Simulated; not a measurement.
Reactions of `C[SiH2][SiH](F)[SiH3]`.

Program: an electronic-structure code. Geometries: PBE0-D4/def2-TZVP. ΔE: electronic, gas phase. CCSD(T)/CBS adds triple-zeta CCSD(T) − MP2 to the extrapolated MP2 energy (def2 sets, frozen cores). This one scheme is used for every species. One conformer a species, not always the lowest.

Q: Order these by ΔE at CCSD(T)/CBS, lowest first. (Estimate.)
A. `C[SiH2][SiH](F)[SiH3]` → `C[SiH](F)[SiH3]` + `[SiH2]`
B. `C[SiH2][SiH](F)[SiH3]` + CH₃SH → `CS[SiH](F)[SiH3]` + `C[SiH3]`
C. `C[SiH2][SiH](F)[SiH3]` + `N=CF` → `C[SiH2]/N=C/F` + `F[SiH2][SiH3]`
D. `C[SiH2][SiH](F)[SiH3]` + `CC=S` → `C[SiH2]C(C)=S` + `F[SiH2][SiH3]`
E. `C[SiH2][SiH](F)[SiH3]` + CH₃OH → `CO[SiH](F)[SiH3]` + `C[SiH3]`

A: E (-115.4 kJ/mol), B (-73.9 kJ/mol), C (-56.6 kJ/mol), D (-4.2 kJ/mol), A (+224.7 kJ/mol).

Largest T1 diagnostic: 0.016, for `CC=S`.

Wall-clock times of runs on species here: PBE0-D4/def2-TZVP vibrational analysis (11 runs), 0.9 s to 3.2 min each. They ran on 2 to 4 threads of various Arm Neoverse and Intel Xeon processors (where recorded). Some shared hosts; development build.
